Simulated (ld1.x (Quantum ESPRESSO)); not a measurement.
**Building the ultrasoft potential for Pb (PBEsol, scalar-relativistic).**

Pb (Z = 82), ultrasoft, made with ld1.x (Quantum ESPRESSO) 7.5 (PBEsol, scalar-relativistic). Core [Xe] 4f14, reference 5d10 6s2 6p1 (charge +1). Waves: 6s (bound): rcut 1.60, rcutus 2.15 bohr; 6s channel at -1.05 Ry: rcut 1.60, rcutus 2.15 bohr; 6p (bound): rcut 2.10, rcutus 2.25 bohr; 6p channel at 0.5 Ry: rcut 2.10, rcutus 2.25 bohr; 5d (bound): rcut 0.55, rcutus 0.60 bohr; 5d channel at -1.55 Ry: rcut 0.55, rcutus 0.60 bohr. Local part: all-electron potential smoothed inside 0.55 bohr (lloc = -1). Core correction: none. Augmentation charge: PSQ, radius 0.50 bohr.

All-electron outer shells of the reference configuration (PBEsol, scalar-relativistic, ld1.x):

```json
{"shell": "5p", "level (eV)": "-93.54", "outermost node (bohr)": "0.49", "outermost maximum (bohr)": "0.88"}
{"shell": "5d", "level (eV)": "-28.86", "outermost node (bohr)": "0.52", "outermost maximum (bohr)": "1.07"}
{"shell": "6s", "level (eV)": "-19.31", "outermost node (bohr)": "1.01", "outermost maximum (bohr)": "1.95"}
{"shell": "6p", "level (eV)": "-9.88", "outermost node (bohr)": "1.18", "outermost maximum (bohr)": "2.50"}
```

Problem. Does the generator finish with these settings?

Solution. No. ld1.x (Quantum ESPRESSO) 7.5 stopped with "compute_chi: chi too large beyond r_c": the function χ = (ε − T − V_loc)φ does not vanish beyond the cutoff radius.

The run behind this lasted 0.14 s of wall time on one thread (processor not recorded).
